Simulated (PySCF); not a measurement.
Al2(mu-Br)2(OH)4 (Al2Br2H4O4), SMILES [OH][Al]([OH])[Br].[OH][Al]([OH])[Br] (of the two monomers; the molecule is their bridged dimer), neutral, multiplicity 1.

Coordinates come from a ωB97X-D3(BJ)/def2-SVP optimisation. The isomer is the one that the SMILES or the coordinates give; other isomers of the formula were not compared. The values are those of a single conformer.

Two levels are set side by side: PBE/def2-SVP (PySCF) and r2SCAN/def2-SVP (PySCF). Same geometry, gas phase. Differences are taken from unrounded values.

```
quantity                     r2SCAN    PBE  PBE minus r2SCAN
---------------------------  ------  -----  ----------------
orbital gap (eV)               6.82   5.85             -0.97
highest occupied level (eV)   -7.20  -6.73              0.47
lowest empty level (eV)       -0.38  -0.88             -0.50
mean polarisability (bohr³)    77.8   82.4               4.6
```

Rough cost on one machine, each run with all the roots and properties that it gave: r2SCAN against PBE about 3 times.
